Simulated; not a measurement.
Reaction (substitution at a C–C bond): `CC1OC[SiH2]1` + `[OH][GeH]([OH])[F]` → `C[O][GeH]([OH])[F]` + `C1OC[SiH2]1`

Gas-phase electronic energies from the program, PBE0-D4/def2-TZVP geometries. CCSD(T)/CBS adds triple-zeta CCSD(T) − MP2 to the extrapolated MP2 energy (def2 sets, frozen cores). Functionals use def2-TZVPP. B3LYP here is the variant with VWN-RPA as its local correlation; programs differ in this. For Ge outer-core shells are correlated without core-valence functions, which leaves a few kJ/mol of doubt a bond. Scalar relativity is left out up to krypton. Each species was taken in one conformer, which may not be the lowest.

Task: Is it downhill or uphill in electronic energy at CCSD(T)/CBS, and by how much? (Best estimate.)

Result: The calculation gave: Uphill: ΔE = +70.9 kJ/mol.

Task: What do these levels give: PBE-D4, ωB97M-V, PBE, B3LYP, MP2/def2-QZVPP, SCS-MP2/def2-QZVPP? (Best estimate.)

Result: Computed: PBE-D4 68.7, ωB97M-V 68.1, PBE 67.5, B3LYP 61.7, MP2/def2-QZVPP 76.2, SCS-MP2/def2-QZVPP 70.0 kJ/mol.

Largest T1 diagnostic among the species: 0.012.

In def2-TZVPP, CCSD(T) changes the Hartree–Fock value by +12.0 kJ/mol (the triples alone add +1.3 kJ/mol) and MP2 changes it by +18.4 kJ/mol.

Wall times of runs on species here (7 to 13 atoms): PBE-D4/def2-TZVPP single point (4 runs), 1.8 to 3.2 s each on 2 to 4 threads; CCSD(T)/def2-TZVPP single point (4 runs), 7 s to 3.7 min each on 2 to 4 threads, plus one NVIDIA H100 GPU for one of the runs. They ran on AMD EPYC 7R13 or Arm Neoverse V1 (where recorded). Some hosts and some GPUs were shared with other jobs. The program was a development build.
